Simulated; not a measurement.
Cost and result for the atomization energy of C3HF9O3Si (`FC(F)(F)O[SiH](OC(F)(F)F)OC(F)(F)F`) (17 atoms, 16 bonds).

```xyz
17

F    -1.662   -0.937   -2.998
C    -0.556   -0.327   -2.594
F     0.409   -0.597   -3.458
F    -0.782    0.996   -2.626
O    -0.212   -0.737   -1.365
Si   -0.183    0.110    0.037
O     1.134    1.081   -0.055
C     1.533    2.048    0.782
F     0.768    2.090    1.885
F     1.460    3.235    0.194
F     2.785    1.846    1.160
O     0.151   -0.983    1.212
C    -0.644   -1.921    1.746
F    -0.072   -3.112    1.668
F    -0.885   -1.656    3.022
F    -1.824   -1.985    1.110
H    -1.420    0.850    0.283
```

The species carries charge 0 and has multiplicity 1. The structure was optimised at the PBE0-D4/def2-TZVP level. It is one conformer, not always the lowest. Program: an electronic-structure code. All runs use 10 threads of an AMD EPYC 7R13 on a shared host and a whole NVIDIA H100 80 GB. Times are those of one run each, without the atoms' runs, and a repeat can differ threefold. Electronic energies, without spin–orbit coupling; frozen cores. CCSD(T)/CBS adds CCSD(T) − MP2 in def2-TZVPP to the MP2 limit, and its time is that of the two runs behind it. T1 = 0.012. HSE06 is the plane-wave form, built on full-range PBE exchange.

CCSD(T)/CBS is a level of theory with its own doubt, some kJ/mol a heavy atom from the limit and from the frozen cores, so smaller differences don't rank the functionals.

| level | functions | wall time | atomization (kJ/mol) | difference from CCSD(T)/CBS | per bond |
| --- | --- | --- | --- | --- | --- |
| LDA (SPW92)/def2-TZVPP | 521 | 1.8 s | 9081.3 | 1713.8 | 107.1 |
| BLYP-D4/def2-TZVPP | 521 | 1.9 s | 7378.9 | 11.4 | 0.7 |
| CAM-B3LYP-D4/def2-TZVPP | 521 | 2.2 s | 7419.8 | 52.3 | 3.3 |
| PBE-D4/def2-TZVPP (with forces) | 521 | 2.2 s | 7707.8 | 340.3 | 21.3 |
| HSE06-D4/def2-TZVPP | 521 | 2.3 s | 7391.7 | 24.2 | 1.5 |
| r2SCAN-D4/def2-TZVPP (with forces) | 521 | 2.4 s | 7443.0 | 75.5 | 4.7 |
| ωB97X-V/def2-TZVPP | 521 | 2.6 s | 7412.7 | 45.2 | 2.8 |
| PBE-QIDH/def2-TZVPP | 521 | 3 s | 7308.3 | -59.2 | -3.7 |
| ωB97M-V/def2-TZVPP (with forces) | 521 | 3.5 s | 7412.6 | 45.1 | 2.8 |
| MP2/def2-QZVPP | 955 | 5.5 s | 7691.5 | 324.0 | 20.3 |
| CCSD(T)/def2-SVP | 233 | 6.5 s | 6930.3 | -437.2 | -27.3 |
| CCSD(T)/def2-TZVPP | 521 | 95 s | 7132.5 | -235.0 | -14.7 |
| CCSD(T)/CBS(def2) | – | 100 s | 7367.5 | 0.0 | 0.0 |

Leaving LDA and LC-ωPBE aside and taking each functional with its dispersion term where it has one, the values, not all of them listed here, spread over 851.1 kJ/mol, from BHLYP-D4 to PBE-D4. LDA lies +1420.9 kJ/mol from PBE without D4, its usual overbinding. In def2-TZVPP, CCSD(T) changes the Hartree–Fock value by +2241.6 kJ/mol (the triples alone add +177.8 kJ/mol) and MP2 changes it by +2659.9 kJ/mol; breaking electron pairs costs correlation energy, which Hartree–Fock lacks. The D4 term adds +74.8 kJ/mol with B3LYP and +40.5 kJ/mol with PBE0; it sums over pairs of atoms, weighted by their polarisabilities, and B3LYP, whose exchange is more repulsive, gets the larger term.

B3LYP here is the variant with VWN-RPA as its local correlation; programs differ in this.
